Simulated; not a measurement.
Dispersion coefficients C6 (hartree bohr^6) between ground-configuration atoms and ions, from the Casimir-Polder integral (3/pi) of alpha_A(iw) alpha_B(iw). All-electron calculation, scalar-relativistic Kohn-Sham, LB94 model potential, spin-polarised, spherical densities, finite nucleus; open shells are filled with parallel spins first (spin-orbit coupling, left out, can overturn this in heavy ions); Fermi nuclear charge, rms radius of each element as measured or else 0.836 A^(1/3) + 0.57 fm. Program: a radial shooting solver on a logarithmic mesh with Libxc functionals. Response by self-consistent Sternheimer equations with the Hartree and adiabatic LDA kernel, the relativistic mass of each level held fixed and spin-orbit coupling left out. For heavy and open-shell atoms this level of theory can miss by tens of per cent.

C6     Sc3+     Kr    Tl+    Fm+    Bh+
Sc3+  5.894
Kr    25.20  130.0
Tl+   26.49  131.7  134.7
Fm+   35.48  189.9  193.4  294.5
Bh+   37.61  195.0  198.2  290.3  294.5

Static polarisabilities (bohr^3): Sc3+ ([Ar]) 2.204, Kr ([Kr]) 16.93, Tl+ ([Hg]) 17.16, Fm+ ([Rn] 5f12 7s1) 35.93, Bh+ ([Rn] 5f14 6d4 7s2) 28.06. The combination rule 2 Ca Cb / ((alpha_b/alpha_a) Ca + (alpha_a/alpha_b) Cb) gives 132.3 for Tl+-Kr, against 131.7 from the integral.

Cost: 5 timed runs behind this needed 0.92 to 5 s of wall time each (median 3.6 s), on one thread (processor not recorded).
